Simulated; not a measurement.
The same ligand exchange along the group F, Cl, Br.

Program: an electronic-structure code. Geometries: PBE0-D4/def2-TZVP. ΔE: electronic, gas phase. CCSD(T)/CBS adds triple-zeta CCSD(T) − MP2 to the extrapolated MP2 energy (def2 sets, frozen cores). For As, Br outer-core shells are correlated without core-valence functions, which leaves a few kJ/mol of doubt a bond. Scalar relativity is left out up to krypton. Each species was taken in one conformer, which may not be the lowest. Close contacts that the SMILES don't draw, and that count in the energies: Cl···B 2.13 Å in `BC(C)Cl`; Br···B 2.28 Å in `BC(C)Br`.

Task: Order these by ΔE at CCSD(T)/CBS, lowest first. (Best estimate.)
A. `BC(C)Br` + `OC[AsH2]` → `B[AsH]CO` + `CCBr`
B. `BC(C)Cl` + `OC[AsH2]` → `B[AsH]CO` + `CCCl`
C. `BC(C)F` + `OC[AsH2]` → `B[AsH]CO` + `CCF`

Result: C (-8.6 kcal/mol), B (-3.6 kcal/mol), A (-0.6 kcal/mol).

Largest T1 diagnostic: 0.013, for `B[AsH]CO`.

Wall-clock times of runs on species here: PBE0-D4/def2-TZVP vibrational analysis (7 runs), 30 s to 4.3 min each. They ran on 2 to 4 threads of various Arm Neoverse processors (where recorded). Some shared hosts; development build.
